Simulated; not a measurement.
`O[SiH]([SiH3])CCl` + `[SiH3][GaH][SH]` → `[SiH3][S][GaH][SiH3]` + `O[SiH2]CCl`  (cleavage of the Si–Si bond)

Calculated with an electronic-structure code (gas phase, PBE0-D4/def2-TZVP geometries, no zero-point term in ΔE). CCSD(T)/CBS adds triple-zeta CCSD(T) − MP2 to the extrapolated MP2 energy (def2 sets, frozen cores). DFT in def2-TZVPP. B3LYP here is the variant with VWN-RPA as its local correlation; programs differ in this. For Ga outer-core shells are correlated without core-valence functions, which leaves a few kJ/mol of doubt a bond. Scalar relativity is left out up to krypton. One conformer a species, not always the lowest.

Task: Is it downhill or uphill in electronic energy at CCSD(T)/CBS, and by how much? (An estimate is asked.)

Result: Computed: Downhill: ΔE = -15.7 kcal/mol.

Task: What do these levels give: r2SCAN-D4, r2SCAN, B3LYP, MP2/def2-TZVPP, CCSD/def2-TZVPP, MP2/def2-QZVPP? (An estimate is asked.)

Result: Computed: r2SCAN-D4 -14.3, r2SCAN -14.3, B3LYP -13.9, MP2/def2-TZVPP -17.5, CCSD/def2-TZVPP -15.0, MP2/def2-QZVPP -18.0 kcal/mol.

Largest T1 diagnostic among the species: 0.014.

From PBE to PBE0 (25 % exact exchange), in def2-TZVPP and without D4, ΔE moves by −1.5 kcal/mol.

Wall-clock times of runs on species here (8 to 12 atoms): PBE0-D4/def2-TZVPP single point (4 runs), 3.7 to 4.5 s each; PBE0-D4/def2-TZVP vibrational analysis (3 runs), 2.3 to 2.5 min each. They ran on 2 to 4 threads of various Arm Neoverse and Intel Xeon processors. The hosts were shared with other jobs. The program was a development build.
